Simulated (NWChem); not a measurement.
|  | SMILES | formula | geometry optimised at |
|---|---|---|---|
| A | [S]=[W](=[O])([CH3])[F] | CH3FOSW | PBE0/def2-SVP |
| B | [NH]=[Mo]([F])(=[S])[Cl] | MoNHSClF | PBE0/def2-SVP |
| C | N#CC[SiH2]Cl | C2H4ClNSi | PBE0/def2-SVP |
| D | [O]([Al]([O][SiH3])[CH3])[SiH3] | CH9AlO2Si2 | B3LYP/6-31G* (spherical d) |

Q: Rank by dipole moment, lowest first, as NWChem gives it at MN15/def2-SVP; def2 core potentials past Kr. Flexible species stand in one conformer each, which need not be the lowest.

A: D (1.02 D), B (2.16 D), A (2.75 D), C (4.02 D)
